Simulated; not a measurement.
Values are calculated unless marked as measured or tabulated.
Removal energies from the mendelevium ion Md12+, [Hg] 5f(5/2: 6, 7/2: 1) 6p(1/2: 2, 3/2: 0), by Delta-SCF beside the eigenvalue of the level emptied. Level of theory: Dirac Kohn-Sham, relativistic LDA (MacDonald-Vosko exchange, VWN5 correlation), spin-unpolarised, spherical densities, finite nucleus; Fermi nuclear charge, rms radius of each element as measured or else 0.836 A^(1/3) + 0.57 fm (a radial shooting solver on a logarithmic mesh with Libxc functionals). Sub-shells are occupied by j as written (lower j first in brackets).

[
 {"removed from": "5f7/2", "final configuration": "[Hg] 5f(5/2: 6, 7/2: 0) 6p(1/2: 2, 3/2: 0)", "Delta-SCF (eV)": "216.43", "-eigenvalue (eV)": "204.38"},
 {"removed from": "5f5/2", "final configuration": "[Hg] 5f(5/2: 5, 7/2: 1) 6p(1/2: 2, 3/2: 0)", "Delta-SCF (eV)": "219.66", "-eigenvalue (eV)": "207.48"},
 {"removed from": "6p1/2", "final configuration": "[Hg] 5f(5/2: 6, 7/2: 1) 6p(1/2: 1, 3/2: 0)", "Delta-SCF (eV)": "231.21", "-eigenvalue (eV)": "221.69"},
 {"removed from": "6s1/2", "final configuration": "[Xe] 4f14 5d10 5f(5/2: 6, 7/2: 1) 6s1 6p(1/2: 2, 3/2: 0)", "Delta-SCF (eV)": "260.54", "-eigenvalue (eV)": "250.53"}
]

Cost: 5 timed runs behind this took 0.13 to 0.14 s of wall time each (median 0.14 s), on one thread (processor not recorded).
